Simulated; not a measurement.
All-electron atom: Ts I in [Rn] 5f14 6d9.5 7s2 7p5.5 (fractional occupations, a model configuration). All-electron calculation, Dirac Kohn-Sham, LDA (Slater exchange, Perdew-Wang correlation), spin-unpolarised, spherical densities, finite nucleus; open shells fill j = l - 1/2 first; Fermi nuclear charge, rms radius 6.13 fm (estimated from 0.836 A^(1/3) + 0.57 fm). Program: a radial shooting solver on a logarithmic mesh with Libxc functionals.

X-ray form factor f0, the Fourier transform of the density (f0(0) = 117):

sin(theta)/lambda (1/angstrom),f0 (electrons)
0.05,115.267
0.1,110.901
0.15,105.413
0.2,99.782
0.25,94.384
0.3,89.319
0.4,80.236
0.5,72.454
0.6,65.795
0.8,55.148
1,47.198
1.25,39.942
1.5,34.638
2,26.847

Time and hardware: the calculation behind this took 0.28 s of wall time on one thread (processor not recorded).
